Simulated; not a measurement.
Results of a calculation; reference values are marked as such.
Correlation energies from several functionals, in hartree. Species: In2+ [Kr] 4d10 5s1; Mg+ [Ne] 3s1; Np83+ [Ne]; Sb [Kr] 4d10 5s2 5p3; Bk17+ [Hg]. Level of theory: non-relativistic Kohn-Sham, PBE, spin-polarised, spherical densities, point nucleus (a radial shooting solver on a logarithmic mesh with Libxc functionals). Every spin shell is full or empty, so the densities are truly spherical. Functionals are evaluated on that one density, not self-consistently.

functional     In2+       Mg+     Np83+       Sb    Bk17+
PW92        -4.5663  -0.84178   -1.4979  -4.8336  -9.1981
PZ          -4.5638  -0.83863   -1.5059  -4.8305  -9.2147
PBE         -2.5407  -0.38204  -0.45148  -2.7024  -5.3053
PBEsol      -2.8732  -0.45152  -0.54436  -3.0585  -5.9351
OP (B88)    -2.3509  -0.41776  -0.52584  -2.4749  -4.5386
TPSS        -2.5413  -0.38350  -0.45568  -2.7029  -5.3045
revTPSS     -2.5699  -0.39389  -0.46066  -2.7364  -5.3365
r2SCAN      -2.5444  -0.38251  -0.44976  -2.7166  -5.3400
B95         -3.0993  -0.44178  -0.81614  -3.2835  -6.8376

Timing: 5 timed runs behind this took 0.08 to 0.25 s of wall time each (median 0.19 s), on one thread (processor not recorded).
